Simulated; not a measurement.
Values are calculated unless marked as measured or tabulated.
All-electron atom: Ho3+ in [Xe] 4f10.

Level of theory: scalar-relativistic Kohn-Sham, LDA (Slater exchange, Perdew-Wang correlation), spin-polarised, spherical densities, point nucleus; open shells are filled with parallel spins first (spin-orbit coupling, left out, can overturn this in heavy ions) (a radial shooting solver on a logarithmic mesh with Libxc functionals).

Energy parts (eV):
| part | energy |
|---|---|
| total | -343046.75 |
| kinetic | 370959.51 |
| electron-nucleus | -838877.37 |
| Hartree | 131979.84 |
| exchange-correlation | -7108.73 |

Orbitals (lengths in bohr, moments of r in powers of bohr; <r^-3> diverges for s and p1/2; r(90%) holds 90 % of the orbital's charge):
[
 {"orbital": "1s up", "occ.": "1", "eigenvalue (eV)": "-55482.81", "<r^4>": "9.271e-07", "<r>": "0.02075", "<r^-3>": "-", "r(90%)": "0.0376"},
 {"orbital": "1s down", "occ.": "1", "eigenvalue (eV)": "-55482.81", "<r^4>": "9.271e-07", "<r>": "0.02075", "<r^-3>": "-", "r(90%)": "0.0376"},
 {"orbital": "2s up", "occ.": "1", "eigenvalue (eV)": "-9308.914", "<r^4>": "0.0001450", "<r>": "0.08815", "<r^-3>": "-", "r(90%)": "0.136"},
 {"orbital": "2s down", "occ.": "1", "eigenvalue (eV)": "-9308.837", "<r^4>": "0.0001449", "<r>": "0.08815", "<r^-3>": "-", "r(90%)": "0.136"},
 {"orbital": "2p up", "occ.": "3", "eigenvalue (eV)": "-8253.753", "<r^4>": "0.0001096", "<r>": "0.07809", "<r^-3>": "13540", "r(90%)": "0.127"},
 {"orbital": "2p down", "occ.": "3", "eigenvalue (eV)": "-8253.696", "<r^4>": "0.0001096", "<r>": "0.07809", "<r^-3>": "13540", "r(90%)": "0.127"},
 {"orbital": "3s up", "occ.": "1", "eigenvalue (eV)": "-2105.466", "<r^4>": "0.005522", "<r>": "0.2302", "<r^-3>": "-", "r(90%)": "0.337"},
 {"orbital": "3s down", "occ.": "1", "eigenvalue (eV)": "-2103.697", "<r^4>": "0.005511", "<r>": "0.2301", "<r^-3>": "-", "r(90%)": "0.337"},
 {"orbital": "3p up", "occ.": "3", "eigenvalue (eV)": "-1783.067", "<r^4>": "0.005816", "<r>": "0.2291", "<r^-3>": "2895", "r(90%)": "0.343"},
 {"orbital": "3p down", "occ.": "3", "eigenvalue (eV)": "-1781.309", "<r^4>": "0.005802", "<r>": "0.2290", "<r^-3>": "2899", "r(90%)": "0.343"},
 {"orbital": "3d up", "occ.": "5", "eigenvalue (eV)": "-1373.032", "<r^4>": "0.004579", "<r>": "0.2080", "<r^-3>": "386.1", "r(90%)": "0.324"},
 {"orbital": "3d down", "occ.": "5", "eigenvalue (eV)": "-1371.661", "<r^4>": "0.004563", "<r>": "0.2079", "<r^-3>": "386.6", "r(90%)": "0.323"},
 {"orbital": "4s up", "occ.": "1", "eigenvalue (eV)": "-443.4378", "<r^4>": "0.1342", "<r>": "0.5186", "<r^-3>": "-", "r(90%)": "0.745"},
 {"orbital": "4s down", "occ.": "1", "eigenvalue (eV)": "-439.8178", "<r^4>": "0.1344", "<r>": "0.5187", "<r^-3>": "-", "r(90%)": "0.745"},
 {"orbital": "4p up", "occ.": "3", "eigenvalue (eV)": "-337.1498", "<r^4>": "0.1769", "<r>": "0.5496", "<r^-3>": "656.4", "r(90%)": "0.800"},
 {"orbital": "4p down", "occ.": "3", "eigenvalue (eV)": "-333.5917", "<r^4>": "0.1774", "<r>": "0.5499", "<r^-3>": "655.4", "r(90%)": "0.800"},
 {"orbital": "4d up", "occ.": "5", "eigenvalue (eV)": "-193.5487", "<r^4>": "0.2743", "<r>": "0.5946", "<r^-3>": "73.56", "r(90%)": "0.894"},
 {"orbital": "4d down", "occ.": "5", "eigenvalue (eV)": "-190.0840", "<r^4>": "0.2769", "<r>": "0.5954", "<r^-3>": "73.33", "r(90%)": "0.896"},
 {"orbital": "4f up", "occ.": "7", "eigenvalue (eV)": "-36.7595", "<r^4>": "1.594", "<r>": "0.7773", "<r^-3>": "10.57", "r(90%)": "1.32"},
 {"orbital": "4f down", "occ.": "3", "eigenvalue (eV)": "-33.6893", "<r^4>": "1.876", "<r>": "0.7966", "<r^-3>": "10.31", "r(90%)": "1.37"},
 {"orbital": "5s up", "occ.": "1", "eigenvalue (eV)": "-81.1588", "<r^4>": "4.480", "<r>": "1.246", "<r^-3>": "-", "r(90%)": "1.79"},
 {"orbital": "5s down", "occ.": "1", "eigenvalue (eV)": "-79.5102", "<r^4>": "4.637", "<r>": "1.256", "<r^-3>": "-", "r(90%)": "1.81"},
 {"orbital": "5p up", "occ.": "3", "eigenvalue (eV)": "-55.3142", "<r^4>": "8.552", "<r>": "1.448", "<r^-3>": "91.51", "r(90%)": "2.11"},
 {"orbital": "5p down", "occ.": "3", "eigenvalue (eV)": "-54.0938", "<r^4>": "8.952", "<r>": "1.464", "<r^-3>": "88.51", "r(90%)": "2.14"}
]

The highest occupied level is 4f down at -33.689 eV. Summed over all electrons, <r^2> = 33.70 bohr^2, which gives a Langevin (diamagnetic) susceptibility term of -26.7 x 10^-6 cm^3/mol. Spin moment in Bohr magnetons: 4. For comparison, the ionisation energy in NIST's Atomic Spectra Database is 42.5 eV (semi-empirical). In exact Kohn-Sham theory the highest level is minus the ionisation energy, but local and semilocal functionals leave it too shallow, through self-interaction and a potential that decays too fast; potentials with the right tail come closer. The density falls to 0.001 e/bohr^3 at r = 3.15 bohr.

Cost: the calculation behind this took 0.3 s of wall time on one thread (processor not recorded).
